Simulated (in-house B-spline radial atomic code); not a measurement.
**Cm²⁺: [Rn] 5f7 9s1 (an excited or competing configuration)**

Computed with a radial B-spline atomic code at the basis-set limit: Dirac-Hartree-Fock, average of configuration, Fermi nucleus of rms radius 5.81532 fm.

Effective charges: Z_r = [3n² - l(l+1)]/(2<r>) from the radius, Z_e = n√(-2ε) from the energy, and Slater's rules. Values are occupation-weighted means over j. An effective charge above Z reflects the relativistic contraction of the inner shells.

| shell | electrons | ε (eV) | <r> (bohr) | Z_r | Z_e | Slater |
| --- | --- | --- | --- | --- | --- | --- |
| 1s | 2 | -129230 | 0.01281 | 117.12 | 97.46 | 95.70 |
| 2s | 2 | -24750 | 0.05288 | 113.46 | 85.30 | 91.85 |
| 2p | 6 | -20714 | 0.04977 | 100.45 | 78.04 | 91.85 |
| 3s | 2 | -6440.6 | 0.1378 | 97.94 | 65.27 | 84.75 |
| 3p | 6 | -5299 | 0.1421 | 87.98 | 59.20 | 84.75 |
| 3d | 10 | -4175.8 | 0.1313 | 79.99 | 52.56 | 74.85 |
| 4s | 2 | -1747.5 | 0.2985 | 80.41 | 45.33 | 68.25 |
| 4p | 6 | -1364.1 | 0.3204 | 71.80 | 40.05 | 68.25 |
| 4d | 10 | -940.9 | 0.3342 | 62.84 | 33.26 | 56.85 |
| 4f | 14 | -528.19 | 0.3274 | 54.98 | 24.92 | 45.45 |
| 5s | 2 | -429.81 | 0.618 | 60.68 | 28.10 | 38.35 |
| 5p | 6 | -304.63 | 0.6906 | 52.85 | 23.66 | 38.35 |
| 5d | 10 | -159.08 | 0.8095 | 42.62 | 17.10 | 24.85 |
| 6s | 2 | -87.597 | 1.365 | 39.56 | 15.22 | 12.30 |
| 6p | 6 | -53.787 | 1.645 | 32.22 | 11.93 | 12.30 |
| 5f | 7 | -34.341 | 1.187 | 26.55 | 7.94 | 15.90 |
| 9s | 1 | -5.7274 | 10.79 | 11.26 | 5.84 | 3.00 |

The least bound orbital is 9s1/2 at -5.727 eV, and it is also the most diffuse (<r> = 10.79 bohr).

Spin-orbit splittings of the orbital energies (j = l + 1/2 above j = l - 1/2 when positive): 2p 4744 eV, 3p 1116 eV, 3d 219.2 eV, 4p 300.8 eV, 4d 54.85 eV, 4f 14.62 eV, 5p 74.32 eV, 5d 11.41 eV, 6p 13.36 eV, 5f 1.389 eV.

For the 1s electron the small component carries 14.1 % of the norm, the zero-frequency Breit interaction raises the level by 593.8 eV, self-energy by 417.3 eV, and vacuum polarisation lowers it by 111 eV.

Timing: the calculation behind this needed 1.7 s of wall time on one thread (processor not recorded).
